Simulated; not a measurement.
Exchange energies: the exact (Fock) value of the Kohn-Sham orbitals and density-functional approximations, in hartree. Species: Eu [Xe] 4f7 6s2; Bh [Rn] 5f14 6d5 7s2; Ca [Ar] 4s2. Calculated with a radial shooting solver on a logarithmic mesh with Libxc functionals: non-relativistic Kohn-Sham, PBE, spin-polarised, spherical densities, point nucleus. Every spin shell is full or empty, so the densities are truly spherical. Functionals are evaluated on that one density, not self-consistently.

functional        Eu        Bh        Ca
exact       -230.294  -553.071  -35.1892
LDA          -220.63   -534.66   -32.598
B88          -230.74   -553.32   -35.196
revPBE       -230.00   -551.60   -35.138
RPBE         -230.10   -551.74   -35.184
PW91         -230.69   -553.24   -35.169
PW86         -229.98   -550.39   -35.347
OPTX         -234.17   -565.38   -35.246
WC           -228.93   -550.02   -34.690
AM05         -221.22   -535.48   -32.889
SOGGA        -225.91   -544.20   -34.033
EV93         -229.66   -549.85   -35.506
TPSS         -229.78   -550.32   -35.249
revTPSS      -228.48   -548.18   -34.996
r2SCAN       -230.20   -551.70   -35.183

Time and hardware: 3 timed runs behind this took 0.23 to 0.52 s of wall time each, on one thread (processor not recorded).
